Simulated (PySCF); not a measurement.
Members of one family of related compounds. The calculation used TDDFT CAM-B3LYP/def2-SVPD, vertical, gas phase, core orbitals frozen in the response (PySCF). Geometries: PBE0-D3(BJ)/def2-SVP; one conformer of each isolated species. Triplets are in the Tamm–Dancoff approximation. 'Strongest' means the level of largest summed f among the lowest 10 singlets; it needn't be the same kind of state in each.

Problem. Rank by computed lowest singlet excitation energy, lowest first.
A. `CC(C)(C)c1ccoc1`
B. `[SiH3]Cc1ccoc1`
C. `C1=CSC(C2=COC=C2)=C1`
D. `C[Si](C)(C)Oc1cocc1`
E. `C=C(C)C1=COC=C1`
F. `o1ccc(c1)N(C)C`
G. `C=Nc1ccoc1`
H. `c1coc(-c2ccoc2)c1`

Solution. G (4.42 eV), C (4.65 eV), H (5.08 eV), F (5.36 eV), E (5.64 eV), D (5.84 eV), B (6.09 eV), A (6.25 eV).

| SMILES | S1 (eV) | gap (eV) | α (au) | HOMO (eV) | f (strongest) | S1 mainly |
| --- | --- | --- | --- | --- | --- | --- |
| C=Nc1ccoc1 | 4.42 | 7.89 | 68.3 | -7.84 | 0.20 | H→L (57%) |
| c1csc(-c2ccoc2)c1 | 4.65 | 7.29 | 112.3 | -7.30 | 0.25 | H→L (95%) |
| c1coc(-c2ccoc2)c1 | 5.08 | 7.67 | 97.8 | -7.20 | 0.37 | H→L (96%) |
| CN(C)c1ccoc1 | 5.36 | 8.06 | 81.9 | -6.80 | 0.21 | H→L (84%) |
| C=C(C)c1ccoc1 | 5.64 | 8.20 | 85.6 | -7.64 | 0.32 | H→L (90%) |
| C[Si](C)(C)Oc1ccoc1 | 5.84 | 8.43 | 111.1 | -7.39 | 0.22 | H→L+1 (96%) |
| [SiH3]Cc1ccoc1 | 6.09 | 8.93 | 86.9 | -7.79 | 0.29 | H→L+1 (93%) |
| CC(C)(C)c1ccoc1 | 6.25 | 9.07 | 94.6 | -7.82 | 0.15 | H→L+1 (96%) |

H and L stand for HOMO and LUMO.

- `C=Nc1ccoc1`: Löwdin shares by element: HOMO carbon 63% or more, nitrogen 12% (atoms not listed hold the other 25%); LUMO carbon 42% or more, nitrogen 28%, hydrogen 7% or more (atoms not listed hold the other 23%).
- `c1csc(-c2ccoc2)c1`: Löwdin shares by element: HOMO carbon 59% or more (atoms not listed hold the other 41%); LUMO carbon 41% or more, sulfur 16% (atoms not listed hold the other 43%).
- `c1coc(-c2ccoc2)c1`: Löwdin shares by element: HOMO carbon 59% or more (atoms not listed hold the other 41%); LUMO carbon 53% or more (atoms not listed hold the other 47%).
- `CN(C)c1ccoc1`: Löwdin shares by element: HOMO carbon 36% or more, nitrogen 30%, oxygen 9% (atoms not listed hold the other 25%); LUMO carbon 39% or more, hydrogen 7% or more (atoms not listed hold the other 54%).
- `C=C(C)c1ccoc1`: Löwdin shares by element: HOMO carbon 70% or more (atoms not listed hold the other 30%); LUMO carbon 69% or more (atoms not listed hold the other 31%).
- `C[Si](C)(C)Oc1ccoc1`: Löwdin shares by element: HOMO carbon 65% or more, oxygen 15% or more (atoms not listed hold the other 21%); LUMO carbon 28% or more, silicon 17% (atoms not listed hold the other 55%).
- `[SiH3]Cc1ccoc1`: Löwdin shares by element: HOMO carbon 77% or more (atoms not listed hold the other 23%); LUMO silicon 32%, hydrogen 15% or more, carbon 12% or more (atoms not listed hold the other 42%).
- `CC(C)(C)c1ccoc1`: Löwdin shares by element: HOMO carbon 82% or more (atoms not listed hold the other 18%); LUMO carbon 36% or more (atoms not listed hold the other 64%).

Time and hardware: 8 timed runs behind this (TDDFT CAM-B3LYP/def2-SVPD; inputs of 12 to 22 atoms) needed 78 s to 7.3 min of wall time each (median 2.3 min), on one thread (processor not recorded).
